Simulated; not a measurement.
The numbers below are computed, except where a source is named.
The californium ion Cf54+, 44 electrons, occupied as [Kr] 4d8. Code: a radial shooting solver on a logarithmic mesh with Libxc functionals. Model: Dirac Kohn-Sham, LB94 model potential, spin-unpolarised, spherical densities, finite nucleus; open shells fill j = l - 1/2 first; Fermi nuclear charge, rms radius 5.84 fm (estimated from 0.836 A^(1/3) + 0.57 fm).

Unscreened Slater integrals over Kohn-Sham orbitals (cm^-1). Large and small components are both included.

integral          value
F0(4d5/2,4d5/2)  676390
F2(4d5/2,4d5/2)  342670
F4(4d5/2,4d5/2)  233380
F0(4d5/2,4d3/2)  685770
F2(4d5/2,4d3/2)  346070
G2(4d5/2,4d3/2)  342420
G4(4d5/2,4d3/2)  233350
F0(4d5/2,4p3/2)  669410
F2(4d5/2,4p3/2)  339770
G1(4d5/2,4p3/2)  416370
G3(4d5/2,4p3/2)  268200
F0(4d5/2,4p1/2)  704710
G3(4d5/2,4p1/2)  280460
F0(4d3/2,4d3/2)  695760
F2(4d3/2,4d3/2)  350530
F0(4d3/2,4p3/2)  678310
F2(4d3/2,4p3/2)  341980
G1(4d3/2,4p3/2)  410390
G3(4d3/2,4p3/2)  265560
F0(4d3/2,4p1/2)  715800
G1(4d3/2,4p1/2)  456440
F0(4p3/2,4p3/2)  664950
F2(4p3/2,4p3/2)  343180
F0(4p3/2,4p1/2)  698310
G2(4p3/2,4p1/2)  332810
F0(4p1/2,4p1/2)  740610

Time and hardware: the calculation behind this took 0.13 s of wall time on one thread (processor not recorded).
